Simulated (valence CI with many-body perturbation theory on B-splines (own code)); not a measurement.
## Md XXX: calculated level list

Level of theory: configuration interaction combined with many-body perturbation theory (CI+MBPT): four valence electrons over a frozen Dirac-Fock core [Xe] 4f14, a basis of 7 s, 7 p, 8 d, 6 f, 4 g, 1 h functions for each j, with the one-electron correlation potential Σ1, the two-electron term Σ2, the three-electron term Σ3, Breit, model QED; selected CI, second order for the rest, scaled by the run's own slope (own B-spline code, finite nucleus).

No measured spectrum was set against this ion. As an estimate, large intervals hold to a few tenths of a per cent, small ones and those within an open d or f shell to about a per cent. The list stops below the first excitations out of the core.

Levels 1 to 34 of 34, with energies above the lowest level, (5d3/2^4) J=0. "Leading %" is the weight of the configuration and term that name the level; weights of strongly mixed levels are sums over their largest components and can fall short. In the jj column 3d3/2^4 stands for four electrons in 3d with j = 3/2. Lifetimes count E1, E2, E3, M1 and M2 decay at the calculated energies, and are blank where another channel may lead or the interval is too uncertain; long ones can be off by a factor of two.

| No. | Configuration | Term | J | E (eV) | Leading % | g | Leading jj | Lifetime |
| --- | --- | --- | --- | --- | --- | --- | --- | --- |
| 1 | 5d⁴ | ³P | 0 | 0.000 | 60 |  | 5d3/2^4 (99 %) |  |
| 2 | 5d⁴ | ⁵D | 1 | 17.735 | 57 | 1.498 | 5d3/2^3 5d5/2 (99 %) | 13.9 μs |
| 3 | 5d⁴ | ³F | 4 | 21.226 | 28 | 1.065 | 5d3/2^3 5d5/2 (99 %) |  |
| 4 | 5d⁴ | ⁵D | 2 | 21.741 | 32 | 1.201 | 5d3/2^3 5d5/2 (96 %) | 1.48 ms |
| 5 | 5d⁴ | ³F | 3 | 22.595 | 30 | 1.116 | 5d3/2^3 5d5/2 (97 %) | 70.5 ms |
| 6 | 5d⁴ | ⁵D | 0 | 37.919 | 66 |  | 5d3/2^2 5d5/2^2 (98 %) | 5.71 μs |
| 7 | 5d⁴ | ⁵D | 2 | 37.961 | 55 | 1.304 | 5d3/2^2 5d5/2^2 (96 %) | 7.99 μs |
| 8 | 5d⁴ | ³H | 4 | 38.899 | 40 | 1.147 | 5d3/2^2 5d5/2^2 (98 %) | 13.7 μs |
| 9 | 5d⁴ | ⁵D | 3 | 39.154 | 49 | 1.188 | 5d3/2^2 5d5/2^2 (96 %) | 13.8 μs |
| 10 | 5d⁴ | ³H | 5 | 40.476 | 66 | 1.087 | 5d3/2^2 5d5/2^2 (100 %) | 27.2 μs |
| 11 | 5d⁴ | ³D | 1 | 41.454 | 43 | 1.065 | 5d3/2^2 5d5/2^2 (97 %) | 14.1 μs |
| 12 | 5d⁴ | ¹I | 6 | 41.516 | 54 | 1.074 | 5d3/2^2 5d5/2^2 (99 %) | 23.2 ms |
| 13 | 5d⁴ | ³F | 3 | 42.362 | 45 | 1.064 | 5d3/2^2 5d5/2^2 (98 %) | 20.6 μs |
| 14 | 5d⁴ | ³G | 4 | 42.750 | 53 | 1.036 | 5d3/2^2 5d5/2^2 (99 %) | 63.9 μs |
| 15 | 5d⁴ | ³F | 2 | 42.984 | 34 | 1.077 | 5d3/2^2 5d5/2^2 (98 %) | 43.5 μs |
| 16 | 5d⁴ | ³F | 2 | 46.288 | 52 | 0.978 | 5d3/2^2 5d5/2^2 (98 %) | 11.1 μs |
| 17 | 5d⁴ | ³F | 4 | 47.487 | 65 | 1.184 | 5d3/2^2 5d5/2^2 (98 %) | 40.1 μs |
| 18 | 5d⁴ | ¹D | 2 | 50.645 | 45 | 1.108 | 5d3/2^2 5d5/2^2 (96 %) | 154 μs |
| 19 | 5d⁴ | ³P | 0 | 54.831 | 52 |  | 5d3/2^2 5d5/2^2 (90 %) | 30.6 μs |
| 20 | 5d⁴ | ⁵D | 4 | 59.176 | 40 | 1.176 | 5d3/2 5d5/2^3 (97 %) | 6.39 μs |
| 21 | 5d⁴ | ³F | 3 | 59.397 | 41 | 1.215 | 5d3/2 5d5/2^3 (98 %) | 5.71 μs |
| 22 | 5d⁴ | ³D | 1 | 60.688 | 47 | 1.022 | 5d3/2 5d5/2^3 (98 %) | 4.60 μs |
| 23 | 5d⁴ | ³G | 5 | 61.278 | 66 | 1.142 | 5d3/2 5d5/2^3 (100 %) | 11.5 μs |
| 24 | 5d⁴ | ³H | 6 | 61.624 | 54 | 1.088 | 5d3/2 5d5/2^3 (99 %) | 13.6 μs |
| 25 | 5d⁴ | ³F | 2 | 63.155 | 45 | 1.064 | 5d3/2 5d5/2^3 (97 %) | 7.22 μs |
| 26 | 5d⁴ | ³D | 3 | 63.750 | 36 | 1.090 | 5d3/2 5d5/2^3 (99 %) | 9.61 μs |
| 27 | 5d⁴ | ¹S | 0 | 65.610 | 72 |  | 5d3/2 5d5/2^3 (88 %) | 12.3 μs |
| 28 | 5d⁴ | ³P | 1 | 67.246 | 88 | 1.406 | 5d3/2 5d5/2^3 (99 %) | 8.03 μs |
| 29 | 5d⁴ | ³F | 3 | 67.414 | 63 | 1.061 | 5d3/2 5d5/2^3 (99 %) | 11.3 μs |
| 30 | 5d⁴ | ¹G | 4 | 67.808 | 64 | 1.054 | 5d3/2 5d5/2^3 (98 %) | 10.0 μs |
| 31 | 5d⁴ | ¹D | 2 | 68.522 | 58 | 1.122 | 5d3/2 5d5/2^3 (93 %) | 11.0 μs |
| 32 | 5d⁴ | ³F | 4 | 82.104 | 46 | 1.170 | 5d5/2^4 (98 %) | 4.47 μs |
| 33 | 5d⁴ | ¹D | 2 | 84.456 | 32 | 1.125 | 5d5/2^4 (96 %) | 4.37 μs |
| 34 | 5d⁴ | ³P | 0 | 90.835 | 55 |  | 5d5/2^4 (94 %) | 3.57 μs |

The ionisation energy to 5d³ ⁴F3/2 of the next ion comes out as 886.34 eV (NIST: 885 ± 4 eV (theoretical)). All 34 levels together are meant to be complete up to 101.193 eV.

Time and hardware: the run behind this needed 1.9 min of wall time on one thread of Intel Xeon at 2.3 GHz. The host was shared with other jobs.
